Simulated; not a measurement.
Values are calculated unless marked as measured or tabulated.
All-electron atom: Bk II in [Rn] 5f9 7s1. Code: a radial shooting solver on a logarithmic mesh with Libxc functionals. Model: scalar-relativistic Kohn-Sham, LDA (Slater exchange, VWN5 correlation), spin-polarised, spherical densities, finite nucleus; open shells are filled with parallel spins first (spin-orbit coupling, left out, can overturn this in heavy ions); Fermi nuclear charge, rms radius 5.82 fm (estimated from 0.836 A^(1/3) + 0.57 fm); hard spherical wall at 7 bohr.

Normalised radial functions P(r) = r R(r), r in bohr:

```
   r/bohr * 6s down, o 5f up, + 7s up (the largest magnitude, 1.04, reaches the edge; | marks zero, & curves that meet)
0.0008168                             o+*
 0.001278                             o+*
 0.002017                             o+ *
 0.003157                             o+  *
 0.004981                             o+  *
 0.007859                             o+ *
   0.0123                             &*
  0.01941                          * +o
  0.03062                        *  + o
  0.04793                          * +|o
  0.07562                             | +o *
   0.1184                             | +   *o
   0.1867                      *   +  |            o
   0.2946                        *  + |        o
   0.4611                      o      |    +         *
   0.7275      o                   *+ |
    1.148  *   o              +       |
    1.797            *   o            |    +
    2.835                        o *  |               +
    4.437                            o*           +
        7                             &
```

6s down: eigenvalue -59.379 eV, 5 radial nodes at r = 0.0140, 0.0581, 0.150, 0.328, 0.702 bohr, <r> = 1.33 bohr, 90 % of the charge inside 1.90 bohr. 5f up: eigenvalue -11.100 eV, 1 radial node at r = 0.392 bohr, <r> = 1.23 bohr, 90 % of the charge inside 2.00 bohr. 7s up: eigenvalue -9.549 eV, 6 radial nodes at r = 0.0139, 0.0581, 0.149, 0.326, 0.684, 1.58 bohr, <r> = 3.37 bohr, 90 % of the charge inside 4.74 bohr.

Time and hardware: the run behind this took 0.36 s of wall time on one thread (processor not recorded).
